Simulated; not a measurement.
Q: The mean radii <r> (bohr) of the occupied orbitals of an atom or ion are listed with their occupations. Calculated with a radial shooting solver on a logarithmic mesh with Libxc functionals: Dirac Kohn-Sham, PBE, spin-unpolarised, spherical densities, finite nucleus; Fermi nuclear charge, rms radius of each element as measured or else 0.836 A^(1/3) + 0.57 fm.

orbital  occ.      <r>
1s1/2       2  0.01240
2s1/2       2  0.05117
2p1/2       2  0.04100
2p3/2       4  0.05208
3s1/2       2   0.1336
3p1/2       2   0.1250
3p3/2       4   0.1448
3d3/2       4   0.1244
3d5/2       6   0.1301
4s1/2       2   0.2887
4p1/2       2   0.2858
4p3/2       4   0.3239
4d3/2       4   0.3182
4d5/2       6   0.3293
4f5/2       6   0.3132
4f7/2       8   0.3185
5s1/2       2   0.5904
5p1/2       2   0.6092
5p3/2       4   0.6900
5d3/2       4   0.7592
5d5/2       6   0.7874
6s1/2       2    1.318
6p1/2       2    1.482
6p3/2       4    1.779
5f5/2       6    1.243
5f7/2       5    1.323

Name the element and its charge.

A: Z = 98, californium, charge +1: Cf+ in [Rn] 5f(5/2: 6, 7/2: 5). The 1s radius gives Z: for a bare nucleus <r> = (2 gamma + 1)/(2Z) with gamma = sqrt(1 - (Z/c)^2), 0.01223 bohr for Z = 98, and screening makes it slightly larger (0.01240 here). The occupations add up to 97, and the charge is Z minus that.

Cost: the calculation behind this needed 0.28 s of wall time on one thread (processor not recorded).
